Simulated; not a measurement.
Reactions of CH3BN2O (`N=C1OB1N`).

Calculated with an electronic-structure code (gas phase, PBE0-D4/def2-TZVP geometries, no zero-point term in ΔE). CCSD(T)/CBS is the MP2 limit (def2-TZVPP, def2-QZVPP) plus CCSD(T) − MP2 in def2-TZVPP, frozen cores. This one scheme is used for every species, atoms too. No spin–orbit coupling; open shells (•) take unrestricted orbitals. Spin–orbit coupling would lower the free atoms: a little for B, C, O. Bonds to Br are less sure, by a few kJ/mol each and by 10 to 20 or more in all where they break to atoms, as the def2 sets lack core-valence functions. Scalar relativity is left out up to krypton. Each species was taken in one conformer, which may not be the lowest.

Order these by ΔE at CCSD(T)/CBS, lowest first. (Estimate.)
A. `N=C1OB1N` + H–F → `N=C1OB1F` + NH₃
B. `N=C1OB1N` + SiH₄ → `N=C1OB1[SiH3]` + NH₃
C. `N=C1OB1N` + HBr → `N=C1OB1Br` + NH₃
D. `N=C1OB1N` → B• + C• + 3 H• + 2 N• + O•
E. `N=C1OB1N` + `C[SiH2][SiH](O)F` → `N=C1OB1F` + `C[SiH2][SiH](N)O`
F. `N=C1OB1N` → `NB1N=C1O`
G. `N=C1OB1N` → `N#CB(N)O`

G (-2.28 eV), A (-0.12 eV), F (+0.24 eV), C (+0.38 eV), E (+0.77 eV), B (+1.19 eV), D (+34.85 eV).

Largest T1 diagnostic: 0.017, for `N=C1OB1[SiH3]`.

Wall times of runs on species here (2 to 14 atoms): PBE0-D4/def2-TZVPP single point (12 runs), 0.15 to 6 s each; PBE0-D4/def2-TZVP vibrational analysis (11 runs), 1.2 s to 4.6 min each. They ran on 2 to 4 threads of various AMD EPYC, Arm Neoverse and Intel Xeon processors (where recorded). Some hosts were shared with other jobs. The program was a development build.
